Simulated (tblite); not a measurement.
C₈H₁₄Pt, charge -1, doublet, at the geometry of the source list (GFN-xTB shapes and energies of metal compounds can be far from the true ones) (the multiplicity is a formal guess); tblite with GFN1-xTB.

The tblite input:
```
$ tblite run mol.xyz --method gfn1 --charge -1 --spin 1 --grad --json tblite.json --no-restart

# file mol.xyz
23

Pt     0.16180000     0.05100000     0.01550000
C     -1.39160000    -1.62860000     0.38650000
C     -1.37300000    -1.34080000    -1.00580000
C     -1.84130000    -0.01870000    -1.17920000
C     -2.10100000     0.53040000     0.09820000
C     -1.84340000    -0.47870000     1.06440000
H     -1.23010000    -2.59980000     0.82940000
H     -1.21520000    -2.06330000    -1.79310000
H     -2.05930000     0.45690000    -2.12360000
H     -2.59460000     1.47210000     0.28690000
H     -2.07700000    -0.41960000     2.11710000
C      0.96750000     1.21530000     1.51580000
H      0.85600000     0.66300000     2.45400000
H      0.37610000     2.13480000     1.57180000
H      2.01590000     1.48720000     1.39820000
C      1.14640000     1.26460000    -1.32800000
H      0.61060000     2.21940000    -1.36410000
H      1.07810000     0.77940000    -2.30750000
H      2.19560000     1.46660000    -1.11470000
C      1.86210000    -1.11470000     0.10710000
H      1.87550000    -1.74680000    -0.78490000
H      1.77310000    -1.75130000     0.99200000
H      2.80770000    -0.57850000     0.16400000
```

Task: Predict the main parts of the log of this tblite run.

Result: 
```
xTB calculator
 | screened Coulomb repulsion
 | Coulomb electrostatics
 |  * isotropic Klopman-Ohno-Mataga-Nishimoto electrostatics
 |  * onsite third-order electrostatics
 | DFT-D3(BJ) dispersion correction

halogen bonding energy    0.0000000000000E+00 Eh
repulsion energy          3.8556439173433E-01 Eh
dispersion energy        -1.2339784376291E-02 Eh
number of electrons       5.7000000000000E+01 e
integral cutoff           3.1236740784742E+01 bohr

------------------------------------------------------------
  cycle        total energy    energy error   density error
------------------------------------------------------------
      1     -28.94639831685  -2.9319623E+01   6.2674300E-01
      2     -28.96426159652  -1.7863280E-02   3.7727276E-01
      3     -28.93990444512   2.4357151E-02   8.0804195E-02
      4     -28.96939755531  -2.9493110E-02   1.2724255E-02
      5     -28.97014965891  -7.5210360E-04   5.2989251E-03
      6     -28.97014082038   8.8385278E-06   5.0358962E-03
      7     -28.97031076446  -1.6994408E-04   9.0559092E-04
      8     -28.97031025124   5.1322177E-07   8.0700352E-04
      9     -28.97031151112  -1.2598836E-06   7.3268402E-04
     10     -28.97031489272  -3.3815971E-06   3.5208487E-05
     11     -28.97031481333   7.9390858E-08   1.1715654E-04
     12     -28.97031489070  -7.7365229E-08   2.1037814E-05
     13     -28.97031489380  -3.1002045E-09   2.4264374E-06
------------------------------------------------------------

electronic energy        -2.9343539501155E+01 Eh
total energy             -2.8970314893797E+01 Eh

Post processing:
 | Mayer-Wiberg bond orders

[Info] Tight-binding results written to 'tblite.txt'
[Info] JSON dump of results written to 'tblite.json'
```
